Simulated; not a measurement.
The gradient vanishes at this geometry of Zr(O)2 (point group Cs).

```xyz
3

Zr     0.5535    -0.0849     0.5149
O      0.8378     0.2356    -1.1647
O     -1.3913    -0.1507     0.6497
```
Charge 0, spin multiplicity 3.

### Question
Minimum or saddle, according to CAM-B3LYP/def2-TZVP with def2 ECPs, unrestricted as run?

### Answer
Minimum. Harmonic wavenumbers (cm⁻¹): 180, 570, 962. At this level the state lies 42.3 kcal/mol above the end found at multiplicity 1. At this point <S²> = 2.01. Spin–orbit coupling is left out, which matters for heavy atoms.
